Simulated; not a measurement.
Born–Oppenheimer molecular dynamics of C₃H₁₁NOSi (17 atoms, charge 0, multiplicity 1). It starts at the highest image of a converged band. Of that band: Neighbouring images differ by up to 2.8 eV, so the band resolves the path poorly. A vibrational analysis at the climbing image gives one clearly imaginary mode, 1410i cm⁻¹: a first-order saddle point.

These are results of RKS PBE0-D4/STO-3G, not measurements.

```yaml
ensemble: NVE (velocity Verlet)
time_step: 0.5 fs
steps_asked: 151
starting_velocities_drawn_for: 300 K
seed: 11930
```

First frame:

```xyz
17
Properties=species:S:1:pos:R:3
C 0.379 -2.376 -0.649
C 1.228 -1.105 -0.432
Si 0.496 0.069 0.873
O 1.360 1.668 0.593
C -1.189 0.666 0.160
N -1.164 2.176 0.311
H 0.306 -2.967 0.273
H 0.816 -3.021 -1.424
H -0.643 -2.124 -0.965
H 1.321 -0.566 -1.386
H 2.244 -1.403 -0.141
H 1.093 1.066 1.864
H 0.494 2.240 0.443
H -1.244 0.452 -0.917
H -2.082 0.222 0.627
H -1.799 2.598 -0.413
H -1.634 2.405 1.223
```

Q: What does the run give?

A: All steps were run.

```json
{
 "steps done": "151",
 "time covered": "75.5 fs",
 "mean temperature over the second half": "586 K",
 "spread of the potential energy over the second half": "14.9 meV per atom",
 "mean potential energy of the second half above the start": "-32.6 meV per atom"
}
```

The conserved energy stayed within 0.31 meV per atom of its start (net change 0.14 meV per atom), so the integration is sound. The system heated up, since it started high on the potential surface and ran downhill. A run of 0.075 ps of so small a system gives no equilibrium averages. The orbitals stay closed-shell, which can raise the energy where a bond breaks towards radicals; this wasn't checked here. Limits of this set-up: minimal basis.

Q: What happens to the structure?

A: The step under study would form O4–H12 and break Si3–H12. These pairs go: O4–H12 1.43 → 1.11 Å, Si3–H12 1.53 → 2.75 Å. In the last frame they stand as after the step (other bonds may differ from the relaxed reactants and products). It ends as one piece, C3H11NOSi. Pairs count as bonded within 1.25 times the sum of covalent radii (0.12 Å more for H–H). Another seed would give other details.

Q: How do temperature and energy run in time?

A: 
```
time (fs)  T (K)  potential energy less start (eV)  conserved less start (meV/atom)
      0.0    300                             0.000                             0.00
      3.5    195                             0.206                             0.15
      7.0    232                             0.136                             0.23
     10.5    550                            -0.484                             0.02
     14.0    782                            -0.937                            -0.14
     17.5    717                            -0.807                             0.06
     21.0    628                            -0.631                             0.23
     24.5    485                            -0.357                             0.15
     28.0    497                            -0.383                            -0.03
     31.5    475                            -0.340                            -0.07
     35.0    458                            -0.308                            -0.09
     38.5    396                            -0.185                             0.05
     42.0    451                            -0.288                             0.25
     45.5    706                            -0.784                             0.14
     49.0    775                            -0.921                             0.01
     52.5    596                            -0.576                            -0.16
     56.0    450                            -0.294                            -0.16
     59.5    454                            -0.299                             0.05
     63.0    514                            -0.413                             0.16
     66.5    558                            -0.496                             0.19
     70.0    681                            -0.738                             0.03
     73.5    743                            -0.860                            -0.01
```

Run time: 8.3 min on 1 thread of Intel(R) Xeon(R) Platinum 8375C CPU @ 2.90GHz (Ice Lake), with other jobs on the host, peak memory 0.14 GiB.
